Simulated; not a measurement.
Reaction (ligand exchange at a Zn–O bond): `C[O][Zn][O][SiH3]` + HCl → `C[O][Zn][Cl]` + `O[SiH3]`

Program: an electronic-structure code. Geometries: PBE0-D4/def2-TZVP. ΔE: electronic, gas phase. CCSD(T)/CBS is the MP2 limit (def2-TZVPP, def2-QZVPP) plus CCSD(T) − MP2 in def2-TZVPP, frozen cores. This one scheme is used for every species. DFT in def2-TZVPP. Scalar relativity is left out up to krypton. One conformer a species, not always the lowest.

CCSD(T)/CBS gives -72.9 kJ/mol.

**Question.** Another level gave -79.5 kJ/mol. Which?
A. HF/def2-TZVPP
B. SCS-MP2/def2-TZVPP
C. B97M-V/def2-TZVPP
D. r2SCAN0/def2-TZVPP

**Answer.** D. r2SCAN0 -79.5, B97M-V -72.4, SCS-MP2/def2-TZVPP -64.3, HF/def2-TZVPP -87.1 kJ/mol.

Largest T1 diagnostic among the species: 0.016.

From BLYP to BHLYP (50 % exact exchange), in def2-TZVPP and without D4, ΔE moves by −8.8 kJ/mol. The D4 term adds +3.1 kJ/mol with B3LYP and +1.8 kJ/mol with PBE0; it sums over pairs of atoms, weighted by their polarisabilities, and B3LYP, whose exchange is more repulsive, gets the larger term.

B3LYP here is the variant with VWN-RPA as its local correlation; programs differ in this.

Wall-clock times of runs on species here: PBE0-D4/def2-TZVP vibrational analysis (4 runs), 1.5 to 68 s each. They ran on 2 to 4 threads of AMD EPYC 7R13 or AMD EPYC 7R43 (where recorded), plus one NVIDIA H100 GPU for one of the runs. Some shared hosts and GPUs; development build.
